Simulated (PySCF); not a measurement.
**Broadened absorption spectrum of 3-bromostyrene**

3-bromostyrene, C8H7Br.
Z-matrix (Å and degrees, PBE0-D3(BJ)/def2-SVP geometry), rows numbered from 1:
```
C 
C   1  1.3378
C   2  1.4688  1  127.19
C   3  1.4023  2  119.22  1   179.92
C   4  1.3923  3  120.95  2  -179.98
C   5  1.3921  4  120.59  3    -0.00
C   6  1.3959  5  118.53  4     0.00
Br  7  1.8895  6  119.32  5   179.95
C   7  1.3888  6  121.45  5    -0.01
H   1  1.0935  2  122.68  3     0.00
H   1  1.0919  2  120.74  3  -179.96
H   2  1.0958  1  118.26  3   179.98
H   4  1.0927  3  119.17  2    -0.01
H   5  1.0924  4  119.95  3   179.99
H   6  1.0909  5  121.19  4  -180.00
H   9  1.0907  3  120.60  2    -0.03
```

Theory: TDDFT PBE0/def2-SVPD, vertical, gas phase, core orbitals frozen in the response in PySCF. The PBE0/def2-SVPD calculation is non-relativistic and has no spin–orbit coupling, an omission that weighs most on bromine.

Each state is given a Gaussian of 0.25 eV full width at half maximum, with ε(max) = 2.175×10⁸ f / Δν̃ (Δν̃ the width in cm⁻¹). The width is an assumption, not a result. The curve ends short of the highest state used, and states not computed would add to its high-energy end.

```csv
E (eV),ε (L mol⁻¹ cm⁻¹)
4.23,10
4.28,46
4.33,175
4.38,538
4.42,1124
4.47,2313
4.52,3814
4.57,5041
4.62,5356
4.66,4859
4.71,3848
4.76,3595
4.81,5613
4.86,11045
4.90,17695
4.95,26707
5.00,32448
5.05,31605
5.10,24665
5.14,17248
5.19,9070
5.24,3987
5.29,1992
5.34,2401
```

**Question.** Locate the maxima and give the states behind the curve.

**Answer.** 269 nm (4.61 eV), ε about 5400, made up of S1 (100%); 247 nm (5.02 eV), ε about 33000, made up of S2 (100%) (ε in L mol⁻¹ cm⁻¹; maxima over ε = 5, shares over 10%). At its high-energy end, 5.34 eV, the curve is still rising (ε about 2400, from S2 and S3). The states used: S1 4.61 eV (f 0.050); S2 5.02 eV (f 0.306); S3 5.55 eV (f 0.139); S4 5.60 eV (f 0.0003); S5 5.92 eV (f 0.0006); S6 5.94 eV (f 0.390).

**Question.** What would ε be at 5.02 eV, the highest of these maxima, with half the width (0.125 eV)?

**Answer.** About 65900 L mol⁻¹ cm⁻¹ against 33000, a factor of about 2.00; a lone state at its own centre would give exactly 2.

**Question.** Coming from long wavelengths, where does ε first pass 100 L mol⁻¹ cm⁻¹?

**Answer.** At about 288 nm (4.31 eV), 0.30 eV below S1.

**Question.** On this curve, what absorbance would a 10⁻⁴ mol/L sample give at 254 nm over a 1 cm path?

**Answer.** 254 nm is 4.881 eV, where ε is about 14000 L mol⁻¹ cm⁻¹, so A = ε c l ≈ 1.4 (Beer–Lambert, with the gas-phase spectrum and the assumed width).

One conformer stands for the species.

Cost: the TDDFT PBE0/def2-SVPD run behind this (16 atoms in its input) took 77 s (wall time) on one thread of Arm Neoverse V1, with a peak memory of 1.2 GiB. The host was shared with other jobs, which can slow a run.
